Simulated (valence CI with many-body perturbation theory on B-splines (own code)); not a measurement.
E1 line list for Ts85+

Method: relativistic CI+MBPT: four valence electrons over a frozen Dirac-Fock core [Ar] 3d10, a basis of 11 s, 11 p, 10 d, 8 f, 5 g, 2 h functions for each j, with the one-electron correlation potential Σ1, the two-electron term Σ2, the three-electron term Σ3, Breit, model QED; selected CI, second order for the rest, scaled by the run's own slope (own B-spline code, finite nucleus).

The last digits are not significant, and no measured levels were compared; by estimate large intervals hold to a few tenths of a per cent, small ones and those within an open d or f shell to about a per cent. Among the levels kept, up to 350 cm⁻¹ of a level comes from second order outside the variational space, and about a tenth of that is noise between levels of different J, which matters for small intervals. The list stops below the first excitations out of the core. The start configuration was taken from a lighter ion of the sequence.

Lines 201 to 250 of 580 in falling wavelength, among levels below 3441.4 eV, chosen from the strongest by gf and those to the six lowest levels. Wavelengths and rates use the calculated energies. Electric multipoles are in the length gauge with retardation, E1 and E2 with the static RPA response of the core. Weak lines are less certain than strong ones. Lines between different terms over intervals too small for the method are left out, as are lines whose strength nearly cancels. Where a level lies close to another of its J and parity, the split of strength between their lines is uncertain. The highest levels of a list are the least certain.

Levels are named by their leading jj configuration (3d3/2^4 stands for four electrons in 3d with j = 3/2), which in mixed levels can hold well under half, so a name can repeat and another be missing. Letters in brackets count levels of one name in rising energy.

| λ vac (nm) | Upper | Lower | A (s⁻¹) | S (a.u.) |
| --- | --- | --- | --- | --- |
| 3.727 | (4s 4p1/2 4p3/2 4d3/2) J=3 [b] | (4s 4p1/2 4p3/2^2) J=3 | 3.48e+10 | 6.22e-03 |
| 3.722 | (4s^2 4d3/2^2) J=2 | (4s^2 4p3/2 4d3/2) J=2 | 4.47e+10 | 5.68e-03 |
| 3.708 | (4s^2 4p3/2 4d3/2) J=3 | (4s^2 4p3/2^2) J=2 | 1.33e+10 | 2.34e-03 |
| 3.703 | (4s 4p1/2 4p3/2 4d3/2) J=1 [d] | (4s 4p1/2 4p3/2^2) J=1 [b] | 6.95e+09 | 5.22e-04 |
| 3.702 | (4s^2 4p3/2 4f5/2) J=2 | (4s^2 4p3/2 4d5/2) J=2 | 5.92e+09 | 7.42e-04 |
| 3.701 | (4s 4p1/2 4d3/2^2) J=1 [a] | (4s 4p1/2 4p3/2 4d3/2) J=2 [b] | 2.18e+10 | 1.64e-03 |
| 3.698 | (4s 4p1/2 4d3/2^2) J=3 | (4s 4p1/2 4p3/2 4d3/2) J=3 [a] | 3.98e+10 | 6.96e-03 |
| 3.697 | (4s 4p1/2 4d3/2^2) J=2 [b] | (4s 4p1/2 4p3/2 4d3/2) J=1 [b] | 3.55e+09 | 4.43e-04 |
| 3.693 | (4s^2 4p3/2 4f5/2) J=3 | (4s^2 4p3/2 4d5/2) J=4 | 1.67e+10 | 2.91e-03 |
| 3.692 | (4s 4p1/2^2 4f5/2) J=3 | (4s 4p1/2^2 4d5/2) J=3 | 3.29e+10 | 5.72e-03 |
| 3.690 | (4s^2 4p3/2 4d3/2) J=1 | (4s^2 4p3/2^2) J=2 | 6.01e+10 | 4.47e-03 |
| 3.678 | (4s 4p1/2 4d3/2^2) J=1 [b] | (4s 4p1/2 4p3/2 4d3/2) J=2 [b] | 5.16e+09 | 3.80e-04 |
| 3.669 | (4s^2 4p3/2 4f5/2) J=4 | (4s^2 4p3/2 4d5/2) J=4 | 5.28e+10 | 1.16e-02 |
| 3.668 | (4s 4p1/2 4d3/2^2) J=2 [b] | (4s 4p1/2 4p3/2 4d3/2) J=3 [b] | 5.76e+09 | 7.01e-04 |
| 3.668 | (4s 4p1/2 4p3/2 4d3/2) J=1 [d] | (4s 4p1/2 4p3/2^2) J=2 [b] | 6.04e+09 | 4.41e-04 |
| 3.663 | (4s 4p1/2 4p3/2 4d3/2) J=1 [d] | (4s 4p1/2 4p3/2^2) J=1 [a] | 1.54e+10 | 1.12e-03 |
| 3.662 | (4s 4p1/2 4p3/2 4d3/2) J=2 [c] | (4s 4p1/2 4p3/2^2) J=3 | 3.04e+10 | 3.69e-03 |
| 3.647 | (4s 4p1/2 4p3/2 4d3/2) J=0 [b] | (4s 4p1/2 4p3/2^2) J=1 [b] | 1.87e+10 | 4.49e-04 |
| 3.642 | (4s 4p1/2 4p3/2 4d3/2) J=2 [d] | (4s 4p1/2 4p3/2^2) J=1 [a] | 1.26e+10 | 1.50e-03 |
| 3.642 | (4s^2 4p1/2 4f5/2) J=2 | (4s^2 4p1/2 4d5/2) J=2 | 2.26e+10 | 2.69e-03 |
| 3.636 | (4s 4p1/2 4d3/2^2) J=3 | (4s 4p1/2 4p3/2 4d3/2) J=2 [a] | 9.04e+09 | 1.50e-03 |
| 3.621 | (4s 4p1/2 4d3/2^2) J=2 [b] | (4s 4p1/2 4p3/2 4d3/2) J=2 [b] | 8.57e+09 | 1.00e-03 |
| 3.608 | (4s 4p1/2 4p3/2 4d3/2) J=0 [b] | (4s 4p1/2 4p3/2^2) J=1 [a] | 9.11e+10 | 2.11e-03 |
| 3.597 | (4s^2 4d3/2 4d5/2) J=3 | (4s^2 4p3/2 4d5/2) J=2 | 2.79e+09 | 4.48e-04 |
| 3.595 | (4s^2 4p1/2 4d3/2) J=1 | (4s^2 4p1/2 4p3/2) J=2 | 1.54e+08 | 1.06e-05 |
| 3.594 | (4s^2 4p3/2 4f5/2) J=1 | (4s^2 4p3/2 4d5/2) J=2 | 3.78e+10 | 2.60e-03 |
| 3.577 | (4s 4p1/2 4p3/2 4d3/2) J=2 [b] | (4s 4p1/2 4p3/2^2) J=2 [a] | 2.83e+09 | 3.19e-04 |
| 3.573 | (4s^2 4d3/2^2) J=0 | (4s^2 4p3/2 4d3/2) J=1 | 1.22e+11 | 2.74e-03 |
| 3.573 | (4s^2 4d3/2 4d5/2) J=1 | (4s^2 4p3/2 4d5/2) J=2 | 1.34e+10 | 9.04e-04 |
| 3.561 | (4s^2 4d3/2 4d5/2) J=2 | (4s^2 4p3/2 4d5/2) J=2 | 6.00e+09 | 6.68e-04 |
| 3.532 | (4s 4p1/2 4p3/2 4d3/2) J=3 [b] | (4s 4p1/2 4p3/2^2) J=2 [a] | 9.18e+09 | 1.40e-03 |
| 3.525 | (4s^2 4p1/2 4d3/2) J=1 | (4s^2 4p1/2 4p3/2) J=1 | 5.84e+10 | 3.79e-03 |
| 3.506 | (4s 4p1/2 4p3/2 4d3/2) J=1 [b] | (4s 4p1/2 4p3/2^2) J=2 [a] | 8.39e+09 | 5.36e-04 |
| 3.490 | (4s 4p1/2 4p3/2 4d3/2) J=1 [d] | (4s 4p1/2 4p3/2^2) J=0 | 1.19e+10 | 7.46e-04 |
| 3.482 | (4s^2 4d3/2 4d5/2) J=3 | (4s^2 4p3/2 4d5/2) J=4 | 5.34e+09 | 7.79e-04 |
| 3.463 | (4s 4p1/2 4p3/2 4d3/2) J=1 [c] | (4s 4p1/2 4p3/2^2) J=2 [a] | 3.24e+10 | 2.00e-03 |
| 3.461 | (4s 4p1/2 4p3/2 4d3/2) J=3 [c] | (4s 4p1/2 4p3/2^2) J=2 [a] | 6.39e+09 | 9.16e-04 |
| 3.444 | (4s 4p1/2 4d3/2^2) J=0 | (4s 4p1/2 4p3/2 4d3/2) J=1 [a] | 1.03e+11 | 2.07e-03 |
| 3.348 | (4s 4p1/2 4d3/2^2) J=1 [a] | (4s 4p1/2 4p3/2 4d3/2) J=2 [a] | 9.65e+09 | 5.36e-04 |
| 3.340 | (4s 4p1/2 4d3/2^2) J=1 [a] | (4s 4p1/2 4p3/2 4d3/2) J=1 [a] | 6.30e+09 | 3.48e-04 |
| 3.332 | (4s 4p1/2 4d3/2^2) J=2 [b] | (4s 4p1/2 4p3/2 4d3/2) J=3 [a] | 9.24e+09 | 8.43e-04 |
| 3.329 | (4s 4p1/2 4d3/2^2) J=1 [b] | (4s 4p1/2 4p3/2 4d3/2) J=2 [a] | 1.97e+10 | 1.08e-03 |
| 3.324 | (4s 4p1/2 4d3/2^2) J=1 [b] | (4s 4p1/2 4p3/2 4d3/2) J=0 [a] | 1.64e+10 | 8.93e-04 |
| 3.321 | (4s 4p1/2 4d3/2^2) J=1 [b] | (4s 4p1/2 4p3/2 4d3/2) J=1 [a] | 6.30e+09 | 3.41e-04 |
| 3.282 | (4s 4p1/2 4d3/2^2) J=2 [b] | (4s 4p1/2 4p3/2 4d3/2) J=2 [a] | 4.09e+09 | 3.57e-04 |
| 3.274 | (4s 4p1/2 4d3/2^2) J=2 [b] | (4s 4p1/2 4p3/2 4d3/2) J=1 [a] | 5.84e+09 | 5.06e-04 |
| 3.242 | (4s 4p1/2 4p3/2 4d3/2) J=1 [d] | (4s 4p1/2 4p3/2^2) J=2 [a] | 1.32e+10 | 6.67e-04 |
| 3.226 | (4s 4p1/2 4p3/2 4d3/2) J=2 [d] | (4s 4p1/2 4p3/2^2) J=2 [a] | 1.23e+10 | 1.02e-03 |
| 3.205 | (4s^2 4p3/2 4f7/2) J=3 | (4s^2 4p3/2 4d5/2) J=3 | 1.49e+11 | 1.69e-02 |
| 3.189 | (4s^2 4p3/2 4f7/2) J=4 | (4s^2 4p3/2 4d5/2) J=3 | 5.19e+11 | 7.47e-02 |

Timing: the calculation behind this took 70 s of wall time on one thread of AMD EPYC 9R45 (Zen 5). The host was shared with other jobs.
